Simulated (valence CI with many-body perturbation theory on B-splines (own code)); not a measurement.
## Energy levels of Lv11+

Method: valence CI with perturbative core correlation (CI+MBPT): five valence electrons over a frozen Dirac-Fock core [Rn] 5f14, a basis of 7 s, 7 p, 8 d, 6 f, 4 g, 1 h functions for each j, with the one-electron correlation potential Σ1, the two-electron term Σ2, the three-electron term Σ3, Breit, model QED; selected CI, second order for the rest, scaled by the run's own slope (own B-spline code, finite nucleus).

No measured levels were compared; by estimate terms of the open shell hold to 2 to 4 % of their energy, and close levels can change places. Among the levels kept, up to 1200 cm⁻¹ of a level comes from second order outside the variational space, and about a tenth of that is noise between levels of different J, which matters for small intervals. Excitations out of the core, of the other parity, are not computed and may begin above about 45.6 eV (a cautious bound); beyond it only levels of the ground parity were kept, without lifetimes. The start configuration was taken from a lighter ion of the sequence.

Levels 1 to 45 of 125, with energies above the lowest level, (6d3/2^4 6d5/2) J=5/2. "Leading %" is the weight of the configuration and term that name the level; weights of strongly mixed levels are sums over their largest components and can fall short. In the jj column 3d3/2^4 stands for four electrons in 3d with j = 3/2. Lifetimes count E1, E2, E3, M1 and M2 decay at the calculated energies, and are blank where another channel may lead or the interval is too uncertain; long ones can be off by a factor of two.

```csv
No.,Configuration,Term,J,E (cm⁻¹),Leading %,Lifetime,Leading jj,Second component
1,6d⁵,⁴P,5/2,0.0,27,,6d3/2^4 6d5/2 (93 %),22 % 6d⁵ ²D
2,6d⁵,⁶S,5/2,42500,38,358 μs,6d3/2^3 6d5/2^2 (89 %),22 % 6d⁵ ²F
3,6d⁵,⁴G,7/2,56040,33,643 μs,6d3/2^3 6d5/2^2 (98 %),23 % 6d⁵ ⁴D
4,6d⁵,⁴D,3/2,57301,41,279 μs,6d3/2^3 6d5/2^2 (97 %),29 % 6d⁵ ⁴P
5,6d⁵,²H,11/2,59897,41,,6d3/2^3 6d5/2^2 (97 %),35 % 6d⁵ ⁴G
6,6d⁵,⁴G,9/2,63660,31,87.7 ms,6d3/2^3 6d5/2^2 (95 %),29 % 6d⁵ ²G
7,6d⁵,⁴D,5/2,65693,30,4.77 ms,6d3/2^3 6d5/2^2 (91 %),29 % 6d⁵ ²D
8,6d⁵,⁴P,1/2,67791,42,33.4 ms,6d3/2^3 6d5/2^2 (87 %),28 % 6d⁵ ²S
9,6d⁵,²F,7/2,71993,39,13.7 ms,6d3/2^3 6d5/2^2 (96 %),33 % 6d⁵ ²G
10,6d⁵,²D,3/2,87128,57,1.74 ms,6d3/2^3 6d5/2^2 (84 %),22 % 6d⁵ ⁴F
11,6d⁵,⁶S,5/2,98369,30,145 μs,6d3/2^2 6d5/2^3 (87 %),28 % 6d⁵ ²D
12,6d⁵,⁴D,7/2,107130,52,275 μs,6d3/2^2 6d5/2^3 (97 %),39 % 6d⁵ ⁴G
13,6d⁵,²I,11/2,110150,50,399 μs,6d3/2^2 6d5/2^3 (98 %),47 % 6d⁵ ⁴G
14,6d⁵,⁴G,9/2,111040,59,409 μs,6d3/2^2 6d5/2^3 (95 %),36 % 6d⁵ ²G
15,6d⁵,⁴D,1/2,112530,75,225 μs,6d3/2^2 6d5/2^3 (95 %),16 % 6d⁵ ²S
16,6d⁵,⁴P,3/2,116200,51,144 μs,6d3/2^2 6d5/2^3 (95 %),34 % 6d⁵ ⁴F
17,6d⁵,²F,5/2,116900,42,273 μs,6d3/2^2 6d5/2^3 (94 %),28 % 6d⁵ ⁴D
18,6d⁵,²I,13/2,117360,99,1.85 ms,6d3/2^2 6d5/2^3 (99 %),
19,6d⁵,²H,9/2,125400,51,202 μs,6d3/2^2 6d5/2^3 (98 %),47 % 6d⁵ ⁴F
20,6d⁵,²G,7/2,125620,57,744 μs,6d3/2^2 6d5/2^3 (97 %),36 % 6d⁵ ²F
21,6d⁵,⁴F,5/2,127290,64,208 μs,6d3/2^2 6d5/2^3 (96 %),24 % 6d⁵ ²D
22,6d⁵,²D,3/2,129110,86,469 μs,6d3/2^2 6d5/2^3 (84 %),8 % 6d⁵ ⁴D
23,6d⁵,⁴P,1/2,133640,42,242 μs,6d3/2^2 6d5/2^3 (81 %),35 % 6d⁵ ²P
24,6d⁵,²G,7/2,135160,45,370 μs,6d3/2^2 6d5/2^3 (93 %),32 % 6d⁵ ²F
25,6d⁴7s,⁴P,1/2,144370,45,88.1 μs,6d3/2^4 7s (89 %),28 % 6d⁴7s ⁶D
26,6d⁵,²G,9/2,144400,76,611 μs,6d3/2^2 6d5/2^3 (95 %),12 % 6d⁵ ²H
27,6d⁵,²P,3/2,157420,71,483 μs,6d3/2^2 6d5/2^3 (93 %),24 % 6d⁵ ²D
28,6d⁵,²D,5/2,160170,56,184 μs,6d3/2^2 6d5/2^3 (66 %),15 % 6d⁵ ⁴D
29,6d⁵,²F,5/2,166160,32,98.5 μs,6d3/2 6d5/2^4 (73 %),24 % 6d⁵ ⁴P
30,6d⁵,²F,7/2,174090,30,124 μs,6d3/2 6d5/2^4 (97 %),27 % 6d⁵ ⁴F
31,6d⁵,²D,3/2,175870,29,102 μs,6d3/2 6d5/2^4 (94 %),29 % 6d⁵ ⁴D
32,6d⁵,²H,11/2,178380,56,151 μs,6d3/2 6d5/2^4 (98 %),26 % 6d⁵ ²I
33,6d⁵,²G,9/2,183750,54,177 μs,6d3/2 6d5/2^4 (94 %),18 % 6d⁵ ²H
34,6d⁴7s,⁶D,3/2,186020,60,80.6 μs,6d3/2^3 6d5/2 7s (92 %),30 % 6d⁴7s ⁴P
35,6d⁵,²D,5/2,188180,63,155 μs,6d3/2 6d5/2^4 (87 %),21 % 6d⁵ ²F
36,6d⁵,²G,7/2,190320,53,178 μs,6d3/2 6d5/2^4 (93 %),32 % 6d⁵ ²F
37,6d⁵,²P,1/2,197510,48,124 μs,6d3/2 6d5/2^4 (84 %),31 % 6d⁵ ²S
38,6d⁴7s,⁶D,5/2,201250,48,71.8 μs,6d3/2^3 6d5/2 7s (82 %),14 % 6d⁴7s ⁴D
39,6d⁴7s,²P,1/2,202730,33,24.1 μs,6d3/2^3 6d5/2 7s (82 %),30 % 6d⁴7s ⁴D
40,6d⁴7s,⁴F,9/2,205010,32,42.4 μs,6d3/2^3 6d5/2 7s (92 %),18 % 6d⁴7s ²G
41,6d⁴7s,⁴F,7/2,205080,25,71.6 μs,6d3/2^3 6d5/2 7s (89 %),22 % 6d⁴7s ⁶D
42,6d⁴7s,²G,7/2,214590,26,34.8 μs,6d3/2^3 6d5/2 7s (90 %),25 % 6d⁴7s ⁴H
43,6d⁵,²D,3/2,215350,69,107 μs,6d3/2 6d5/2^4 (87 %),16 % 6d⁵ ²P
44,6d⁴7s,⁴D,3/2,216310,33,32.9 μs,6d3/2^3 6d5/2 7s (88 %),22 % 6d⁴7s ⁴F
45,6d⁴7s,⁴G,5/2,220010,29,32.9 μs,6d3/2^3 6d5/2 7s (91 %),27 % 6d⁴7s ²F
```

Where two levels of one J and parity lie close, their mixing, g and order are uncertain.

The ionisation energy to 6d⁴ ³P0 of the next ion comes out as 179.34 eV. All 125 levels together are meant to be complete up to 367760 cm⁻¹.

The calculation behind this took 19 min (wall time) on one thread of Intel Xeon at 2.3 GHz. The host was shared with other jobs, which can slow a run.
